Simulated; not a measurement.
All-electron atom: Es35+ in [Kr] 4d10 4f14 5s2 5p2. Calculated with a radial shooting solver on a logarithmic mesh with Libxc functionals: Dirac Kohn-Sham, PBE, spin-unpolarised, spherical densities, point nucleus; open shells fill j = l - 1/2 first.

Unscreened Slater integrals over Kohn-Sham orbitals (cm^-1). Large and small components are both included. Empty in this configuration: 5p3/2.

| integral | value |
|---|---|
| F0(5p1/2,5p1/2) | 361030 |
| F0(5p1/2,5s1/2) | 363790 |
| G1(5p1/2,5s1/2) | 250060 |
| F0(5p1/2,4f7/2) | 433190 |
| G4(5p1/2,4f7/2) | 47278 |
| F0(5p1/2,4f5/2) | 434630 |
| G2(5p1/2,4f5/2) | 50305 |
| F0(5p1/2,5p3/2) | 342950 |
| G2(5p1/2,5p3/2) | 169590 |
| F0(5s1/2,5s1/2) | 366690 |
| F0(5s1/2,4f7/2) | 438060 |
| G3(5s1/2,4f7/2) | 51285 |
| F0(5s1/2,4f5/2) | 439500 |
| G3(5s1/2,4f5/2) | 50046 |
| F0(5s1/2,5p3/2) | 345220 |
| G1(5s1/2,5p3/2) | 217870 |
| F0(4f7/2,4f7/2) | 658230 |
| F2(4f7/2,4f7/2) | 346020 |
| F4(4f7/2,4f7/2) | 225090 |
| F6(4f7/2,4f7/2) | 164440 |
| F0(4f7/2,4f5/2) | 663380 |
| F2(4f7/2,4f5/2) | 348010 |
| F4(4f7/2,4f5/2) | 226220 |
| G2(4f7/2,4f5/2) | 343870 |
| G4(4f7/2,4f5/2) | 223650 |
| G6(4f7/2,4f5/2) | 163370 |
| F0(4f7/2,5p3/2) | 401710 |
| F2(4f7/2,5p3/2) | 132510 |
| G2(4f7/2,5p3/2) | 38449 |
| G4(4f7/2,5p3/2) | 36872 |
| F0(4f5/2,4f5/2) | 668700 |
| F2(4f5/2,4f5/2) | 350210 |
| F4(4f5/2,4f5/2) | 227510 |
| F0(4f5/2,5p3/2) | 402930 |
| F2(4f5/2,5p3/2) | 131040 |
| G2(4f5/2,5p3/2) | 37688 |
| G4(4f5/2,5p3/2) | 36152 |
| F0(5p3/2,5p3/2) | 328470 |
| F2(5p3/2,5p3/2) | 175700 |

Timing: the run behind this needed 0.2 s of wall time on one thread of Arm Neoverse N1. The host was shared with other jobs.
